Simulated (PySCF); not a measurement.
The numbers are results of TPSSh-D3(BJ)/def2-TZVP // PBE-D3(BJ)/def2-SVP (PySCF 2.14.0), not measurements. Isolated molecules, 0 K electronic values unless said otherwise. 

Reference species: [W(Cl)(CH3)5] (neutral, multiplicity 1).

```json
{
 "coordination_number": "6",
 "mean_distance_from_the_central_atom_to_its_bonded_neighbours": "2.197 Å"
}
```

Changed species: [W(CH3)6] (6 of 6 Cl replaced by CH3; the reference has 5 of 6 Cl replaced by CH3).

**Question.** Give the shifts of the coordination number and mean distance from the central atom to its bonded neighbours.

**Answer.** the coordination number is nearly the same; the mean distance from the central atom to its bonded neighbours drops by 0.028 Å, to 2.169 Å.
